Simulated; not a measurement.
Ir6+, 71 electrons, occupied as [Xe] 4f(5/2: 6, 7/2: 7) 5d(3/2: 4, 5/2: 0) (not the ground configuration).

Calculated with a radial shooting solver on a logarithmic mesh with Libxc functionals: Dirac Kohn-Sham, relativistic LDA (MacDonald-Vosko exchange, VWN5 correlation), spin-unpolarised, spherical densities, finite nucleus; Fermi nuclear charge, rms radius 5.4032 fm.

Energy parts (eV):
part                       energy
total                  -484309.46
kinetic                 549492.93
electron-nucleus      -1207991.04
Hartree                 182327.05
exchange-correlation     -8138.39

Orbitals (lengths in bohr, moments of r in powers of bohr; <r^-3> diverges for s and p1/2; r(90%) holds 90 % of the orbital's charge):
| orbital | occ. | eigenvalue (eV) | r(90%) | <r^-3> | <r> | <1/r> | small-component weight |
|---|---|---|---|---|---|---|---|
| 1s1/2 | 2 | -75539.87 | 0.0320 | - | 0.01752 | 91.69 | 8.43e-02 |
| 2s1/2 | 2 | -13301.06 | 0.115 | - | 0.07326 | 22.46 | 1.93e-02 |
| 2p1/2 | 2 | -12759.48 | 0.101 | - | 0.06040 | 22.43 | 1.94e-02 |
| 2p3/2 | 4 | -11153.66 | 0.111 | 18580 | 0.06866 | 18.54 | 1.73e-02 |
| 3s1/2 | 2 | -3186.956 | 0.280 | - | 0.1906 | 8.250 | 6.40e-03 |
| 3p1/2 | 2 | -2941.614 | 0.272 | - | 0.1806 | 8.170 | 6.35e-03 |
| 3p3/2 | 4 | -2589.669 | 0.293 | 4275 | 0.1959 | 7.157 | 5.77e-03 |
| 3d3/2 | 4 | -2176.053 | 0.266 | 746.0 | 0.1707 | 7.060 | 5.66e-03 |
| 3d5/2 | 6 | -2099.558 | 0.272 | 625.7 | 0.1754 | 6.824 | 5.50e-03 |
| 4s1/2 | 2 | -753.2337 | 0.608 | - | 0.4236 | 3.495 | 2.16e-03 |
| 4p1/2 | 2 | -649.1925 | 0.620 | - | 0.4265 | 3.389 | 2.07e-03 |
| 4p3/2 | 4 | -565.0751 | 0.668 | 1024 | 0.4599 | 3.036 | 1.84e-03 |
| 4d3/2 | 4 | -393.2889 | 0.702 | 159.4 | 0.4698 | 2.835 | 1.65e-03 |
| 4d5/2 | 6 | -377.5017 | 0.718 | 130.9 | 0.4808 | 2.753 | 1.59e-03 |
| 5s1/2 | 2 | -182.2793 | 1.36 | - | 0.9540 | 1.434 | 5.57e-04 |
| 4f5/2 | 6 | -157.6308 | 0.832 | 26.70 | 0.5174 | 2.376 | 1.23e-03 |
| 4f7/2 | 7 | -154.3815 | 0.843 | 25.44 | 0.5242 | 2.344 | 1.21e-03 |
| 5p1/2 | 2 | -148.0294 | 1.47 | - | 1.022 | 1.322 | 4.85e-04 |
| 5p3/2 | 4 | -132.8172 | 1.58 | 184.3 | 1.103 | 1.202 | 4.23e-04 |
| 5d3/2 | 4 | -84.0004 | 1.96 | 20.49 | 1.337 | 0.9703 | 2.87e-04 |
| 5d5/2 | 0 | -82.0000 | 2.00 | 16.75 | 1.366 | 0.9462 | 2.76e-04 |

The highest occupied level is 5d3/2 at -84.000 eV. The density falls to 0.001 e/bohr^3 at r = 2.82 bohr. Summed over all electrons, <r^2> = 27.39 bohr^2, which gives a Langevin (diamagnetic) susceptibility term of -21.7 x 10^-6 cm^3/mol.

Time and hardware: the calculation behind this took 0.14 s (wall time) on one thread (processor not recorded).
